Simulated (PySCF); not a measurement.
# Working with the constants of HAt

PBE0 constants of HAt, ¹Σ⁺ (singlet), closed shell (basis H cc-pVTZ, At cc-pVTZ-PP with ECP60; scalar-relativistic core potentials; PySCF 2.14; masses 1.0078 and 209.9871 u):

- ωe: 2179.7 cm⁻¹
- ωexe: 30.7 cm⁻¹
- Be: 5.7956 cm⁻¹
- αe: 0.132 cm⁻¹
- D (centrifugal): 0.000164 cm⁻¹
- De to H + At: 3.05 eV

Problem. Estimate the standard entropy (1 bar) and heat capacity of the ideal gas at 1500 K, rigid rotor with B0 and harmonic oscillator at the fundamental.

Solution. Translation (Sackur–Tetrode, M = 210.99 u): 209.2 J/(mol K). Rotation: q = kT/(σB0) = 182 with σ = 1, 51.6. Vibration: x = hcν0/kT = 2.03, 3.72. S° = 264.5 J/(mol K); Cp = 7R/2 + 5.96 = 35.1 J/(mol K).

These are scalar-relativistic numbers at best; spin–orbit coupling would shift them, the dissociation energy most.
